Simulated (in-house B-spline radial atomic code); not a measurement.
**Cf⁴⁺: [Rn] 5f8**

Method: Dirac-Kohn-Sham BP86, spherical fractional occupations, Fermi nucleus of rms radius 5.84348 fm. Calculated with an all-electron radial atomic-structure program (B-spline basis).

Screening seen three ways: the hydrogenic charge with the same mean radius, Z_r = [3n² - l(l+1)]/(2<r>), the one with the same energy, Z_e = n√(-2ε), and Slater's rules. Values are occupation-weighted means over j. An effective charge above Z reflects the relativistic contraction of the inner shells.

| shell | electrons | ε (eV) | <r> (bohr) | Z_r | Z_e | Slater |
| --- | --- | --- | --- | --- | --- | --- |
| 1s | 2 | -135170 | 0.0124 | 120.94 | 99.67 | 97.70 |
| 2s | 2 | -25908 | 0.05116 | 117.27 | 87.27 | 93.85 |
| 2p | 6 | -21565 | 0.04839 | 103.33 | 79.62 | 93.85 |
| 3s | 2 | -6705.3 | 0.1336 | 101.04 | 66.60 | 86.75 |
| 3p | 6 | -5494.5 | 0.1382 | 90.47 | 60.29 | 86.75 |
| 3d | 10 | -4323.5 | 0.1278 | 82.15 | 53.48 | 76.85 |
| 4s | 2 | -1804.1 | 0.2887 | 83.13 | 46.06 | 70.25 |
| 4p | 6 | -1402.7 | 0.3112 | 73.90 | 40.61 | 70.25 |
| 4d | 10 | -970.27 | 0.3248 | 64.65 | 33.78 | 58.85 |
| 4f | 14 | -560.34 | 0.3161 | 56.94 | 25.67 | 47.45 |
| 5s | 2 | -447 | 0.5897 | 63.59 | 28.66 | 40.35 |
| 5p | 6 | -316.98 | 0.6615 | 55.18 | 24.13 | 40.35 |
| 5d | 10 | -172.82 | 0.7708 | 44.76 | 17.82 | 26.85 |
| 6s | 2 | -99.507 | 1.274 | 42.40 | 16.23 | 13.45 |
| 6p | 6 | -66.918 | 1.54 | 34.41 | 13.31 | 13.45 |
| 5f | 8 | -48.646 | 1.084 | 29.05 | 9.45 | 17.55 |

The least bound orbital is 5f7/2 at -47.85 eV, while the most diffuse is 6p3/2 (<r> = 1.611 bohr against 1.095 bohr): energy order and size order differ.

Spin-orbit splittings of the orbital energies (j = l + 1/2 above j = l - 1/2 when positive): 2p 5267 eV, 3p 1234 eV, 3d 240.6 eV, 4p 331.8 eV, 4d 59.55 eV, 4f 16.32 eV, 5p 84.56 eV, 5d 12.66 eV, 6p 14.84 eV, 5f 1.853 eV.

For the 1s electron the small component carries 14.8 % of the norm, the zero-frequency Breit interaction raises the level by 639.8 eV, self-energy by 455.8 eV, and vacuum polarisation lowers it by 125.3 eV.

The density falls to 0.001 bohr⁻³ at 3.224 bohr; Σ<r²> = 45.356 bohr² gives, by the non-relativistic formula and without the paramagnetism of open shells, a Langevin diamagnetic susceptibility of -35.92×10⁻⁶ cm³/mol.

The calculation behind this took 2.7 s of wall time on one thread (processor not recorded).
